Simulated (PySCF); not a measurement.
# Computed vibrations of [Hf(Cp)]3+

[Hf(Cp)]3+ (singlet). PySCF 2.14.0, RKS PBE0, Hf def2-SVP with ECP60, C def2-SVP, H def2-SVP; non-relativistic Hamiltonian with scalar-relativistic core potentials where named; density fitting; no spin-orbit coupling. Central differences of gradients.

```xyz
11

Hf    0.0000    0.0000   -0.5434
C     1.2197    0.0000    1.5026
C     0.3769    1.1600    1.5026
C    -0.9868    0.7169    1.5026
C    -0.9868   -0.7169    1.5026
C     0.3769   -1.1600    1.5026
H     2.3250    0.0000    1.5149
H     0.7185    2.2112    1.5149
H    -1.8810    1.3666    1.5149
H    -1.8810   -1.3666    1.5149
H     0.7185   -2.2112    1.5149
```

Run from Python with OMP_NUM_THREADS=2. Where DIIS fails, smearing, a level shift and second-order steps follow.
It took 2.3 min on 2 threads of Arm Neoverse V1, with other jobs on the host.

Task: What are the harmonic wavenumbers and infrared intensities?

Result: Modes are labelled in C5v; negative numbers are unstable modes, those under 60 cm⁻¹ near the noise; a finer grid moves soft modes by up to 10 cm⁻¹.
```json
{"cm⁻¹": "250", "km/mol": "8.1", "symmetry": "e1"}
{"cm⁻¹": "250", "km/mol": "8.1", "symmetry": "e1"}
{"cm⁻¹": "343", "km/mol": "4.2", "symmetry": "a1"}
{"cm⁻¹": "477", "km/mol": "0.0", "symmetry": "e2"}
{"cm⁻¹": "477", "km/mol": "0.0", "symmetry": "e2"}
{"cm⁻¹": "826", "km/mol": "0.0", "symmetry": "e2"}
{"cm⁻¹": "826", "km/mol": "0.0", "symmetry": "e2"}
{"cm⁻¹": "911", "km/mol": "101.3", "symmetry": "a1"}
{"cm⁻¹": "947", "km/mol": "6.3", "symmetry": "e1"}
{"cm⁻¹": "947", "km/mol": "6.3", "symmetry": "e1"}
{"cm⁻¹": "986", "km/mol": "0.0", "symmetry": "e2"}
{"cm⁻¹": "986", "km/mol": "0.0", "symmetry": "e2"}
{"cm⁻¹": "1023", "km/mol": "9.2", "symmetry": "e1"}
{"cm⁻¹": "1023", "km/mol": "9.2", "symmetry": "e1"}
{"cm⁻¹": "1079", "km/mol": "0.0", "symmetry": "e2"}
{"cm⁻¹": "1079", "km/mol": "0.0", "symmetry": "e2"}
{"cm⁻¹": "1124", "km/mol": "15.7", "symmetry": "a1"}
{"cm⁻¹": "1261", "km/mol": "0.0", "symmetry": "a2"}
{"cm⁻¹": "1397", "km/mol": "0.0", "symmetry": "e2"}
{"cm⁻¹": "1397", "km/mol": "0.0", "symmetry": "e2"}
{"cm⁻¹": "1440", "km/mol": "83.6", "symmetry": "e1"}
{"cm⁻¹": "1440", "km/mol": "83.6", "symmetry": "e1"}
{"cm⁻¹": "3125", "km/mol": "0.0", "symmetry": "e2"}
{"cm⁻¹": "3125", "km/mol": "0.0", "symmetry": "e2"}
{"cm⁻¹": "3129", "km/mol": "333.2", "symmetry": "e1"}
{"cm⁻¹": "3129", "km/mol": "333.2", "symmetry": "e1"}
{"cm⁻¹": "3145", "km/mol": "26.4", "symmetry": "a1"}
```

Task: Is this a minimum?

Result: Yes. Ideal gas at 298.15 K and 1 bar: S = 309.9 J/(mol K), Cp = 88.5 J/(mol K), H − H(0 K) = 16.1 kJ/mol (rigid rotor, harmonic modes, spin degeneracy alone).
